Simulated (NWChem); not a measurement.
```json
[
 {"": "A", "SMILES": "[Be]([Cl])[SeH]", "formula": "BeHSeCl", "geometry optimised at": "PBE0/def2-SVP"},
 {"": "B", "SMILES": "[SeH][Mg][I]", "formula": "MgHSeI", "geometry optimised at": "PBE0/def2-SVP"},
 {"": "C", "SMILES": "[NH2][Pb][NH2]", "formula": "PbN2H4, singlet", "geometry optimised at": "PBE0/def2-SVP"},
 {"": "D", "SMILES": "[Cl][Zn][SeH]", "formula": "ZnHSeCl", "geometry optimised at": "PBE0/def2-SVP"}
]
```

Task: Rank by vertical ionisation energy (ΔSCF), lowest first, as NWChem gives it at PBE/def2-SVP; def2 core potentials past Kr. Flexible species stand in one conformer each, which need not be the lowest.

Result: C (7.69 eV), B (8.69 eV), D (9.21 eV), A (9.63 eV)
